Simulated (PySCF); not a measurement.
C2H8BF, singlet: at the start structure of a reaction step.

run.py

```python
import json, numpy as np
from pyscf import gto, scf, dft, mp, cc
EV, BOHR = 27.211386245988, 0.529177210903
mol = gto.M(atom="""
B -0.024092 0.397645 1.289993
C -0.177063 -0.712613 0.204006
C -0.721966 -0.306000 -1.159907
H -0.701640 1.384981 1.245765
H 0.609282 0.177902 2.282274
H 2.019249 0.844681 -0.355227
F 1.780324 1.482674 0.268029
H 0.727676 -1.326963 0.109311
H -0.892444 -1.399245 0.693205
H -1.664658 0.235705 -1.056031
H -0.035512 0.364185 -1.686210
H -0.897991 -1.165875 -1.811140
""", basis="def2-qzvpp", charge=0, spin=0, max_memory=8670, verbose=0)
def mean_field(mol, dm=None):
    mf = scf.RHF(mol).density_fit()
    mf.conv_tol = 1e-9
    mf.kernel(dm0=dm)
    if not mf.converged: mf = mf.newton().run(mf.mo_coeff, mf.mo_occ)
    assert mf.converged
    return mf
def d4(mol):
    return 0.0, np.zeros((12, 3))
def energy_and_gradient(mol, dm=None):
    mf = mean_field(mol, dm); e, g = d4(mol)
    return mf, (mf.e_tot + e) * EV, (mf.nuc_grad_method().kernel()[:12] + g) * EV / BOHR
out = {}
mf = mean_field(mol); frozen = 4
print(f"Hartree-Fock energy {mf.e_tot * EV:.6f} eV")
m2 = mp.MP2(mf, frozen=frozen or None).run()
out.update(reference=mf.e_tot * EV, same_spin=m2.e_corr_ss * EV, opposite_spin=m2.e_corr_os * EV, energy=m2.e_tot * EV, converged=True, frozen=frozen)
print(f"MP2 correlation {m2.e_corr * EV:.6f} eV")
out['s2'] = mf.spin_square()[0]; out['nelec'] = mol.nelec
print(f"Total energy {out['energy']:.6f} eV, <S^2> {out['s2']:.4f}")
json.dump(out, open("out.json", "w"), default=float)
```

Command:

```bash
OMP_NUM_THREADS=4 python run.py
```

It printed (PySCF 2.14):

```
Hartree-Fock energy -5567.090946 eV
MP2 correlation -21.471543 eV
Total energy -5588.562488 eV, <S^2> 0.0000
```

The run took 11 s on 4 CPU threads of an Intel Xeon (shared host), with 0.85 GiB of host memory at its peak.
